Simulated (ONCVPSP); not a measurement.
**Building the ONCV potential for vanadium (PBE, scalar-relativistic).**

* Element: vanadium (V)
* Generator: ONCVPSP 4.0.1
* Type: optimised norm-conserving Vanderbilt (ONCV)
* Functional: PBE
* Relativity: scalar-relativistic
* Frozen core: [Ne] 3s2
* Valence charge: 11
* Reference configuration: 3p6 3d3 4s1.75 4p0.25
* Partial waves: 4s: rc 2.65 bohr, ncon 4, nbas 8, qcut 3.2 1/bohr, 1 projector; 3p+4p: rc 2.05 bohr, ncon 4, nbas 8, qcut 8.2 1/bohr, 2 projectors; 3d: rc 2.20 bohr, ncon 4, nbas 9, qcut 6.3 1/bohr, 2 projectors, debl 1.5 Ha
* Local potential: polynomial inside 1.65 bohr (lpopt 3, dvloc0 0 Ha)
* Core correction: Teter function, fcfact 3.25, rcfact 1.4

All-electron outer shells of the reference configuration (PBE, scalar-relativistic, ld1.x):

```
shell  level (eV)  outermost node (bohr)  outermost maximum (bohr)
   2p     -503.52                      –                      0.21
   3s      -70.61                   0.38                      0.82
   3p      -44.41                   0.35                      0.84
   3d       -5.52                      –                      0.90
   4s       -4.93                   1.17                      2.76
   4p       -1.63                   1.30                      3.63
```

Question: Does the generator finish with these settings?

Answer: Yes, a potential is produced and its reference levels are reproduced.

Question: Estimate the cutoffs (Ha) at which the residual kinetic energy of the hardest occupied pseudo-wave falls to 1 and 0.1 mHa per electron.

Answer: 20 Ha and 24 Ha.

Question: What does a ghost test show?

Answer: Ghosts flagged at negative energy: s at -3.1 eV; no localised positive-energy state flagged. A true bound ghost makes a file unfit for plane-wave use.

Question: Which valence shell sets the plane-wave cutoff?

Answer: 3p: 20 Ha for 1 mHa per electron, against 17 Ha for 3d.

Its largest configuration-test error is +22 meV (3p6 3d3 4s1 4p0). 2 of 4 tests not solved or not reliable.

Timing: the ONCVPSP run behind this needed 3.1 s (wall time) on one thread (processor not recorded).
